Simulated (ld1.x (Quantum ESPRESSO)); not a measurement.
**Pseudopotential generation for erbium: RRKJ, PBEsol, fully relativistic.**

The input file (ld1.x (Quantum ESPRESSO) 7.5):

```
&input
   title='Er', zed=68., rel=2, dft='PBESOL', iswitch=3,
   config='[Xe] 4f11.5 5d0.5 6s2 6p0', rel_dist='average',
   nld=7, rlderiv=3.90, eminld=-4.0, emaxld=5.0, deld=0.02
 /
 &inputp
   pseudotype=2, tm=.false., rho0=0.02, lloc=1,
   nlcc=.true., new_core_ps=.true.,
   file_pseudopw='Er.UPF', file_wfcaegen='ae.wfc', file_wfcncgen='nc.wfc', file_beta='beta', file_chi='chi'
 /
4
6S  1  0   2.00   0.00  3.60  3.60  0.0
5D  3  2   0.50   0.00  3.60  3.60  0.0
4F  4  3  11.50   0.00  1.05  1.05  0.0
5P  2  1   6.00   0.00  1.55  1.55  0.0
 &test
   configts(1)='4f11.5 5p6 5d0.5 6s2 6p0'
 /
```

Command:

```bash
ld1.x < Er.in > Er.out
```

Resulting log (shortened: banner, matrices, multipoles, cross overlaps and the repeated all-electron block are left out):

```
[... start of the log left out ...]

     --------------------- Generating NC pseudopotential ---------------------

      Generating local pot.: lloc=1, j= 0.50, matching radius rcloc =   1.5500

      Generating local pot.: lloc=1, j= 1.50, matching radius rcloc =   1.5500

      Computing core charge for nlcc:

       r > 0.69 : true rho core
      Core charge pseudized with two Bessel functions
      Integrated core pseudo-charge :  29.14

     Fully relativistic calculation: |psi|^2

     Wfc 6S LC norm =  0.99996994 SC norm =  0.00002885 missing  0.00000121

     Wfc 5D LC norm =  0.99994262 SC norm =  0.00005737 missing  0.00000001

     Wfc 5D LC norm =  0.99994836 SC norm =  0.00004986 missing  0.00000178

     Wfc 4F LC norm =  0.99934553 SC norm =  0.00065447 missing  0.00000000

     Wfc 4F LC norm =  0.99936239 SC norm =  0.00063760 missing  0.00000001
     Message from routine compute phi:
     negative determinant

      ld=  -0.104664 f2ae  0.148108 faenor  0.471438
           0        1268        1267   100.03221607184246

 %%%%%%%%%%%%%%%%%%%%%%%%%%%%%%%%%%%%%%%%%%%%%%%%%%%%%%%%%%%%%%%%%%%%%%%%%%%%%%
     Error in routine compute_chi (1):
     n is too large
 %%%%%%%%%%%%%%%%%%%%%%%%%%%%%%%%%%%%%%%%%%%%%%%%%%%%%%%%%%%%%%%%%%%%%%%%%%%%%%

     stopping ...
```

The run stopped because the Bessel-function wave could not be built (negative determinant in compute_phi), and the routine for χ then failed on it.

The run took about 0.89 s on one core of a shared server CPU.
